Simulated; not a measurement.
Species: Sg I. Configuration: [Rn] 5f13.5 6d4 7s2 7p0.5 (fractional occupations, a model configuration). Method: scalar-relativistic Kohn-Sham, SCAN, spin-unpolarised, spherical densities, finite nucleus; meta-GGA in the generalised Kohn-Sham scheme; Fermi nuclear charge, rms radius 5.97 fm (estimated from 0.836 A^(1/3) + 0.57 fm); computed with a radial shooting solver on a logarithmic mesh with Libxc functionals.

Normalised radial functions P(r) = r R(r), r in bohr:

```
   r/bohr * 6s, o 6p, + 5f (the largest magnitude, 1.13, reaches the edge; | marks zero, & curves that meet)
 0.001509                             &  *
 0.002112                             &   *
 0.002932                             +o  *
 0.004102                             +o  *
 0.005695                             +o  *
 0.007969                             + &
  0.01106                             &  o
  0.01548                           * +   o
  0.02166                        *    +    o
  0.03007                       *     +   o
  0.04208                          *  |+o
  0.05841                           o |  &
  0.08174                       o     |     + *
   0.1135                        o    |   *      +
   0.1588                      *      |   o          +
   0.2204                   *         |        o    +
   0.3084                             |o  +*
   0.4282               + o           |               *
   0.5992  +                   o     *|
   0.8318  +  *                       |           o
    1.164   *       +                 |                       o
    1.616                *    +       |                  o
    2.261                          &  |        o
    3.139                            +* o
    4.392                             &
    6.097                             &
    8.532                             &
    11.84                             &
    16.57                             &
```

6s: eigenvalue -93.336 eV, 5 radial nodes at r = 0.0116, 0.0497, 0.129, 0.280, 0.590 bohr, <r> = 1.08 bohr, 90 % of the charge inside 1.53 bohr. 6p: eigenvalue -43.365 eV, 4 radial nodes at r = 0.0490, 0.139, 0.313, 0.682 bohr, <r> = 1.37 bohr, 90 % of the charge inside 1.98 bohr. 5f: eigenvalue -34.105 eV, 1 radial node at r = 0.332 bohr, <r> = 0.853 bohr, 90 % of the charge inside 1.31 bohr.

Timing: the calculation behind this took 0.19 s of wall time on one thread (processor not recorded).
